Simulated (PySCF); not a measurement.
Telling isomers of C$_{7}$H$_{12}$OSi apart by NMR

All values are calculated (PySCF 2.14.0 with density-fitted response routines): shielding tensors at PBE0/pcSseg-1 (GIAO), geometry: GFN2-xTB. No solvent model, single conformer, rapidly exchanging positions averaged, non-relativistic.

δ = σ(ref) − σ, references computed at the same level: TMS for ¹H and ¹³C. Where no couplings were computed, multiplicities follow the n + 1 count of equivalent neighbours, and m marks all less simple cases (inequivalent or close neighbours, rings, F or P nearby). Shifts are as computed. Against solution values, carbons near 30 ppm lie about +3 ppm off and those near 130 ppm about +5 ppm. Of 1211 compounds with measured shifts, 218 miss one by over three times the rms of a fit or turn the order of signals round; such compounds aren't used in these exercises.

(1) Tabulate the signals of `C#C/C(=C/O[SiH3])CCC`, `C#C[C@](C)([SiH2]C)C(C)=O` and their relative energies.

(2) What is the quickest way to tell C#C/C(=C/O[SiH3])CCC from C#C[C@](C)([SiH2]C)C(C)=O?

Answers

(1) 
```tsv
SMILES	carbon types	δC	δH	E rel. (kcal/mol)
C#C/C(=C/O[SiH3])CCC	2×C 2×CH 2×CH2 1×CH3	154.1, 115.1, 87.8, 86.1, 35.4, 27.4, 17.3	6.85 (s, 1H), 5.05 (s, 3H), 2.52 (s, 1H), 2.23 (t, 2H), 1.53 (m, 2H), 1.07 (t, 3H)	6.3
C#C[C@](C)([SiH2]C)C(C)=O	3×C 1×CH 3×CH3	213.7, 91.6, 82.7, 40.9, 33.6, 21.7, -9.1	4.26 (m, 1H), 4.21 (m, 1H), 2.59 (s, 3H), 2.12 (s, 1H), 1.56 (s, 3H), 0.17 (m, 3H)	0.0
```

Energies are electronic energies at PBE0/pcSseg-1 on these geometries, without zero-point or thermal terms, each for the one conformer computed, which needn't be the lowest.

(2) Both give the same number of carbon signals, but DEPT or the intensities differ. The first has an alkene carbon bearing oxygen (CH) at 154.1 ppm, the second a ketone carbonyl carbon (C) at 213.7 ppm. In the proton spectra the most deshielded non-exchanging signals are 6.85 (s, 1H) and 4.26 (m, 1H).

Run times: of two timed runs behind this (PBE0/pcSseg-1 NMR shielding; inputs of 21 atoms), the shorter took 85 s of wall time and the longer 94 s, on one thread of Arm Neoverse N1. The hosts were shared with other jobs, which can slow a run.
